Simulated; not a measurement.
Relaxation path of LiO4 (start arrangement: square pyramid, atoms in the order O-O-Li-O-O). Calculation: B3LYP (VWN5)-D3(BJ)/def2-TZVP, unrestricted.

```xyz
5

O      1.1071     0.0000    -0.2223
O      0.0000     1.1071    -0.2223
Li    -1.1071     0.0000    -0.2223
O      0.0000    -1.1071    -0.2223
O      0.0000     0.0000     0.8893
```
Charge 0, spin multiplicity 2.

Energy above the end point at the optimiser's evaluations (trial steps that it rejected included):

(evaluation, kcal/mol): (1, 222.33); (3, 111.93); (4, 100.59); (6, 72.73); (8, 38.27); (9, 24.05); (11, 6.94); (12, 3.29); (14, 1.27); (16, 1.64); (17, 0.64); (19, 0.29); (21, 0.14); (22, 0.07); (24, 0.02); (25, 0.01); (27, 0.00); (29, 0.00); (30, 0.00); (32, 0.00)

Distances along the way (Å):

| evaluation | O1–O4 | O1–O5 | O2–O5 |
|---|---|---|---|
| 1 | 1.57 | 1.57 | 1.57 |
| 7 | 1.47 | 2.31 | 2.26 |
| 13 | 2.78 | 3.22 | 3.00 |
| 19 | 3.41 | 3.60 | 3.33 |
| 25 | 3.65 | 3.82 | 3.56 |
| 32 | 3.60 | 3.82 | 3.60 |

Outcome: the atoms rearrange to a network that is planar, 6 bonds (1 Li with 4 neighbours, 4 O with 2 neighbours); minimum (C2v). <S²> is 1.77 against 0.75 for a pure state, so the energy is that of a mixture of spin states. The multiplicity was held at 2; other spin states were not compared, and one may lie lower.
